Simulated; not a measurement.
Reactions of CH$_{8}$GeSSi, SMILES `C[S][GeH2][SiH3]`.

Isolated molecules relaxed with PBE0-D4/def2-TZVP; ΔE leaves out vibrations. CCSD(T)/CBS adds triple-zeta CCSD(T) − MP2 to the extrapolated MP2 energy (def2 sets, frozen cores). This one scheme is used for every species, atoms too. DFT in def2-TZVPP. Open shells (•) are unrestricted, without spin–orbit coupling. Spin–orbit coupling would lower the free atoms: a little for C, S, Si; clearly for Ge. Bonds to Ge are less sure, by a few kJ/mol each and by 10 to 20 or more in all where they break to atoms, as the def2 sets lack core-valence functions. Scalar relativity is left out up to krypton. One conformer a species, not always the lowest.

| reaction | B2PLYP (kJ/mol) | CCSD(T)/CBS(def2) (kJ/mol) |
| --- | --- | --- |
| `C[S][GeH2][SiH3]` → C• + Ge• + 8 H• + S• + Si• | 3636 | 3705 |
| `C[S][GeH2][SiH3]` → `C[SiH2][GeH2][SH]` | -55 | -55 |
| `C[S][GeH2][SiH3]` + `O[SiH3]` → `[SiH3][O][GeH2][SiH3]` + CH₃SH | 8 | 14 |
| `C[S][GeH2][SiH3]` + `C[NH][AlH][F]` → `C[N]([SiH3])[AlH][F]` + `C[S][GeH3]` | -30 | -29 |
| `C[S][GeH2][SiH3]` → `CS[SiH2][GeH3]` | -9 | -11 |
| `C[S][GeH2][SiH3]` + `OB(O)O` → `OB(O)O[SiH3]` + `C[S][GeH3]` | -74 | -68 |
| `C[S][GeH2][SiH3]` → `[CH2]` (triplet) + `[SiH3][GeH2][SH]` | 413 | 425 |
| `C[S][GeH2][SiH3]` + HCl → `[SiH3]Cl` + `C[S][GeH3]` | -78 | -72 |
| `C[S][GeH2][SiH3]` + H₂O → `C[S][GeH2][OH]` + SiH₄ | -20 | -7 |

Largest T1 diagnostic: 0.012, for `[SiH3][O][GeH2][SiH3]`.

Wall times of runs on species here (2 to 12 atoms): PBE0-D4/def2-TZVPP single point (18 runs), 0.2 to 5.5 s each on 2 to 4 threads; CCSD(T)/def2-TZVPP single point (18 runs), 0.25 s to 8.8 min each on 2 to 4 threads, plus one NVIDIA H100 GPU for one of the runs. They ran on various AMD EPYC, Arm Neoverse and Intel Xeon processors (where recorded). Some hosts and some GPUs were shared, and the program was a development build.
